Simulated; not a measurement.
All-electron atom: Lr in [Rn] 5f14 7s2 7p1. Calculated with a radial shooting solver on a logarithmic mesh with Libxc functionals: scalar-relativistic Kohn-Sham, PBEsol, spin-unpolarised, spherical densities, finite nucleus; Fermi nuclear charge, rms radius 5.95 fm (estimated from 0.836 A^(1/3) + 0.57 fm).

Local quantities along the radius. ELF = 1/(1 + alpha^2) is the electron localisation function; alpha = (tau - tau_W)/tau_unif compares the Pauli kinetic energy density with that of the uniform gas; 4 pi r^2 rho is in e/bohr; s = |grad rho|/(2 (3 pi^2)^(1/3) rho^(4/3)) is the reduced gradient. tau is taken from the large components.

r (bohr)	ELF	alpha	4 pi r^2 rho	s
0.0004885	1.000	0.01318	17.40	1.363
0.0006835	1.000	0.01542	26.33	1.142
0.0009489	1.000	0.01861	38.67	0.9755
0.001328	0.999	0.02359	55.87	0.8498
0.001843	0.999	0.03146	77.44	0.7655
0.002579	0.998	0.04563	103.4	0.7145
0.003581	0.995	0.07234	129.1	0.6970
0.005011	0.983	0.1318	149.1	0.7107
0.006956	0.931	0.2729	155.3	0.7479
0.009733	0.711	0.6374	145.7	0.7685
0.01351	0.390	1.251	134.0	0.6486
0.01891	0.380	1.277	145.6	0.3725
0.02625	0.646	0.7403	185.9	0.2870
0.03673	0.743	0.5882	209.6	0.3962
0.05099	0.491	1.018	180.5	0.4726
0.07135	0.389	1.255	171.6	0.2432
0.09904	0.681	0.6839	205.9	0.2558
0.1386	0.505	0.9898	163.7	0.4336
0.1924	0.400	1.226	138.5	0.1813
0.2692	0.711	0.6381	150.0	0.3074
0.3737	0.388	1.255	79.07	0.5367
0.523	0.500	1.000	57.41	0.2256
0.7318	0.597	0.8216	47.44	0.3963
1.016	0.467	1.069	26.24	0.4942
1.422	0.503	0.9936	12.62	0.6692
1.973	0.289	1.570	4.275	1.063
2.762	0.162	2.278	1.439	1.011
3.834	0.514	0.9727	0.7941	1.015
5.364	0.341	1.392	0.3319	1.655
7.447	0.093	3.118	0.08697	2.977
10.42	0.015	8.211	0.01220	6.754
14.47	0.001	40.54	0.0007085	21.66

On this mesh the ELF has minima near r = 0.016, 0.060, 0.16, 0.44, 2.8 bohr, which separate the shells, and maxima near 0.037 (0.74), 0.099 (0.68), 0.27 (0.71), 0.62 (0.64), 1.4 (0.50), 3.8 (0.51).

Self-consistent cycle (total energy in hartree, residual of the potential): 1: -37480.08419, 2e+01; 2: -37485.59499, 8e+00; 3: -37484.24986, 2e+00; 4: -37483.43103, 2e-01; 5: -37483.43590, 7e-02; 6: -37483.44091, 9e-03; 7: -37483.44164, 2e-03; 8: -37483.44166, 1e-04; 9: -37483.44167, 1e-04; 10: -37483.44167, 6e-05; 11: -37483.44167, 1e-05; 12: -37483.44167, 8e-08; 13: -37483.44167, 1e-07; 14: -37483.44167, 3e-09.

Timing: the calculation behind this needed 0.19 s of wall time on one thread (processor not recorded).
